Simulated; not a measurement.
Relaxation path of F5Si2 (intended: SMILES F[Si](F)[Si](F)(F)F) (positions of Si2 and F6 exchanged). Level of theory: PBE0/def2-TZVP, unrestricted.

```xyz
7

F      1.9686    -1.3991     0.3023
Si    -1.3142     1.5694    -0.2081
F      2.2087     1.0088     0.1408
Si    -0.8704     0.0631     0.0095
F     -1.6360    -0.3298     1.3488
F      1.3144    -0.1690    -0.4965
F     -1.6712    -0.7434    -1.0967
```
Charge 0, spin multiplicity 2.

Energy above the end point at the optimiser's evaluations (trial steps that it rejected included):

```
evaluation | kcal/mol
        1 | ############################## 437.03
        3 | ############# 186.10
        4 | ########### 154.07
        6 | ######### 134.12
        7 | ######### 127.71
        9 | ######## 112.98
       10 | ####### 97.09
       12 | ### 37.67
       13 |  5.75
       15 |  0.89
       16 |  0.60
       18 |  0.46
       19 |  0.45
       21 |  0.43
       22 |  0.43
       24 |  0.38
       25 |  0.37
       27 |  0.30
       28 |  0.23
       30 |  0.14
       31 |  0.09
       33 |  0.17
       34 |  0.02
       36 |  0.01
       37 |  0.00
       39 |  0.00
       40 |  0.00
       42 |  0.00
       43 |  0.00
       45 |  0.00
```

Distances along the way (Å):

```tsv
evaluation	F1–F6	F1–Si2
1	1.61	4.46
9	2.45	5.41
18	2.50	5.18
27	2.51	5.59
36	2.39	5.69
45	2.39	5.68
```

Outcome: it ends as a complex of F4Si2 + F (closest contact F1···F6 2.4 Å); very flat minimum (lowest mode 14 cm⁻¹; its symmetry is not resolved) (C1). Which piece holds the spin is not read from the run. Distances between the pieces and their soft modes are only loosely converged. Another start of this set ends 124.3 kcal/mol lower at this level (the intended structure, SMILES F[Si](F)[Si](F)(F)F; Cs). <S²> = 0.76.
